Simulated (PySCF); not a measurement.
The vertical singlet excitations below were computed for one of the candidates. Computed with TDDFT CAM-B3LYP/def2-SVPD, vertical, gas phase, core orbitals frozen in the response in PySCF. Geometries: GFN2-xTB, one conformer each.

| state | E (eV) | f | main configurations (H = HOMO, L = LUMO) |
| --- | --- | --- | --- |
| S1 | 4.48 | 0.0013 | H→L (74%), H→L+1 (20%) |
| S2 | 4.65 | 0.0001 | H→L+1 (70%), H→L (22%) |
| S3 | 5.45 | 0.017 | H→L+3 (92%) |
| S4 | 5.49 | 0.027 | H→L+2 (86%) |
| S5 | 5.67 | 0.020 | H-2→L (71%), H-1→L+1 (19%) |
| S6 | 5.82 | 0.029 | H-1→L+1 (73%), H-2→L (17%) |
| S7 | 5.98 | 0.062 | H-1→L (75%), H-2→L+1 (11%) |
| S8 | 6.19 | 0.0086 | H→L+4 (63%), H→L+5 (22%) |

Question: Which structure fits?
A. `C=C([SiH2][SiH2]N)SC`
B. `[SiH3]NC1CC1`
C. `[SiH3][Si]1([SiH3])[SiH2]CS1`
D. `C=CC[SiH2]S`
E. `CSC1CC1`

Answer: C. Its S1, at 4.48 eV, is the lowest among the candidates; the nearest of the others has S1 at 5.34 eV. S1 is HOMO→LUMO (74%), HOMO→LUMO+1 (20%). Löwdin shares by element: HOMO sulfur 61%, silicon 15% or more, carbon 9%; LUMO silicon 54% or more, sulfur 13% (atoms not listed hold the other 33%). At the same level the other candidates give, for their lowest levels:
- `C=CC[SiH2]S`: 6.17 eV (f 0.013); 6.33 eV (f 0.022); 6.61 eV (f 0.085); 6.91 eV (f 0.076); 6.96 eV (f 0.050); T1 4.33 eV; HOMO -8.45, LUMO 0.79 eV
- `[SiH3]NC1CC1`: 5.84 eV (f 0.005); 6.74 eV (f 0.007); 6.78 eV (f 0.019); 6.90 eV (f 0.002); 7.22 eV (f 0.020); T1 5.61 eV; HOMO -7.81, LUMO 1.27 eV
- `C=C([SiH2][SiH2]N)SC`: 5.34 eV (f 0.093); 5.57 eV (f 0.002); 5.69 eV (f 0.071); 5.85 eV (f 0.004); 5.91 eV (f 0.008); T1 3.67 eV; HOMO -7.47, LUMO 0.48 eV
- `CSC1CC1`: 5.43 eV (f 0.001); 6.25 eV (f 0.033); 6.48 eV (f 0.012); 6.70 eV (f 0.029); 7.27 eV (f 0.006); T1 5.00 eV; HOMO -7.64, LUMO 1.27 eV
Triplets come from the Tamm–Dancoff approximation.

Without π bonds the low states are Rydberg-like; a valence basis with one diffuse set may place them up to an eV too high.

Timing: 5 timed runs behind this (TDDFT CAM-B3LYP/def2-SVPD; inputs of 13 to 18 atoms) took 19 s to 3.1 min of wall time each (median 37 s), on one thread of various Arm Neoverse and Intel Xeon processors (where recorded). Some hosts were shared with other jobs, which can slow a run.
